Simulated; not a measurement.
Reaction (formal exchange of groups at a Ge–N bond): `C=CC[NH][GeH3]` + `[Cl][InH2]` → `[Cl][InH][GeH3]` + `C=CCN`

Program: an electronic-structure code. Geometries: PBE0-D4/def2-TZVP. ΔE: electronic, gas phase. CBS: MP2 limit from def2 TZ/QZ plus the TZ coupled-cluster correction, frozen cores. DFT in def2-TZVPP. Elements past krypton have def2 core potentials. For Ge, In outer-core shells are correlated without core-valence functions, which leaves a few kJ/mol of doubt a bond. Scalar relativity is left out up to krypton. Each species was taken in one conformer, which may not be the lowest.

| level | ΔE (kJ/mol) | difference from CCSD(T)/CBS |
| --- | --- | --- |
| revPBE-D4 | -52.4 | 0.5 |
| B2PLYP | -51.6 | 1.3 |
| revPBE | -62.8 | -9.9 |
| BLYP | -59.4 | -6.5 |
| PBE0 | -59.2 | -6.3 |
| r2SCANh | -54.3 | -1.4 |
| RPA@PBE/def2-TZVPP | -42.7 | 10.2 |
| HF/def2-SVP | -44.0 | 8.9 |
| SCS-MP2/def2-TZVPP | -43.2 | 9.7 |
| HF/CBS(def2) | -43.2 | 9.7 |
| CCSD(T)/CBS | -52.9 | 0 |

Largest T1 diagnostic among the species: 0.014.

From BLYP to BHLYP (50 % exact exchange), in def2-TZVPP and without D4, ΔE moves by +7.0 kJ/mol. Leaving LDA and LC-ωPBE aside and taking each functional with its dispersion term where it has one, the values, not all of them listed here, spread over 18.9 kJ/mol, from PBE-D4 to B97M-V. LDA lies +7.6 kJ/mol from PBE without D4.

CCSD(T)/CBS has its own doubt, a few kJ/mol and more with outer-core shells, so smaller differences from it don't rank the levels.

Wall times of runs on species here (4 to 14 atoms): revPBE-D4/def2-TZVPP single point (4 runs), 0.6 to 3.1 s each; LC-wPBE/def2-TZVPP single point (3 runs), 0.8 to 4.1 s each; B97M-V/def2-TZVPP single point (4 runs), 2.2 to 10 s each; PBE0-D4/def2-TZVP vibrational analysis (4 runs), 5.5 s to 4.9 min each. They ran on 2 to 4 threads of various AMD EPYC, Arm Neoverse and Intel Xeon processors (where recorded). Some hosts were shared, and the program was a development build.
